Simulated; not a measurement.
Excited configurations of No I: one electron is placed in a higher orbital outside [Rn] 5f14 7s1. The ground configuration is [Rn] 5f14 7s2. Calculated with a radial shooting solver on a logarithmic mesh with Libxc functionals: Dirac Kohn-Sham, LDA (Slater exchange, Perdew-Wang correlation), spin-unpolarised, spherical densities, point nucleus; open shells fill j = l - 1/2 first. Excitation = E - E(ground); binding = E(ion) - E, where the ion is the core of charge +1; n* = 1/sqrt(2 binding) in atomic units, and the quantum defect is n - n*.

outer orbital  excitation (eV)  binding (eV)     n*  quantum defect  <r> (bohr)
6d3/2                    3.678         3.509  1.969           4.031       4.050
6f5/2                    6.265         0.922  3.842           2.158       17.12
7p1/2                    3.078         4.109  1.820           5.180       4.973
7d3/2                    5.738         1.450  3.064           3.936       11.92
7f5/2                    6.545         0.642  4.603           2.397       28.88

The Delta-SCF ionisation energy is 7.187 eV (NIST Atomic Spectra Database: 6.626 eV, measured). Self-interaction in the functional shifts the binding energies and quantum defects, so they are the method's values and not measured ones. Spin polarisation and multiplet splitting are left out, so open shells lie too high by an amount that depends on their filling.

Beside tabulated values, note that spin-unpolarised runs miss the spin-polarisation part of the exchange energy of open shells.

Cost: 7 timed runs behind this took 0.24 to 0.3 s of wall time each (median 0.27 s), on one thread (processor not recorded).
